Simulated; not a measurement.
All-electron atom: S4+ in [He] 2s2 2p5 3s2 3p1 (not the ground configuration).

Method: scalar-relativistic Kohn-Sham, BLYP, spin-polarised, spherical densities, finite nucleus; open shells are filled with parallel spins first; Fermi nuclear charge, rms radius 3.2611 fm; computed with a radial shooting solver on a logarithmic mesh with Libxc functionals.

Energy parts (hartree):
total: -388.72686
kinetic: 390.36324
electron-nucleus: -893.48363
Hartree: 137.49462
exchange-correlation: -23.10108

Orbitals (lengths in bohr, moments of r in powers of bohr):
| orbital | occ. | eigenvalue (hartree) | <r^2> | <r> |
|---|---|---|---|---|
| 1s up | 1 | -92.18906 | 0.01262 | 0.09685 |
| 1s down | 1 | -92.10396 | 0.01260 | 0.09677 |
| 2s up | 1 | -10.89628 | 0.2576 | 0.4662 |
| 2s down | 1 | -10.74857 | 0.2597 | 0.4680 |
| 2p up | 3 | -8.96501 | 0.2227 | 0.4238 |
| 2p down | 2 | -8.79547 | 0.2256 | 0.4264 |
| 3s up | 1 | -2.65351 | 2.204 | 1.391 |
| 3s down | 1 | -2.57285 | 2.242 | 1.401 |
| 3p up | 1 | -2.17965 | 2.494 | 1.470 |
| 3p down | 0 | -2.10160 | 2.563 | 1.489 |

The highest occupied level is 3p up at -59.311 eV. The spin density at the nucleus is -0.244 e/bohr^3 (1s -1.651, 2s 1.271, 3s 0.136). The density falls to 0.001 e/bohr^3 at r = 2.87 bohr. Spin moment in Bohr magnetons: 2. The electron density at the nucleus is 2983 e/bohr^3 (large components only).

The calculation behind this took 0.1 s (wall time) on one thread (processor not recorded).
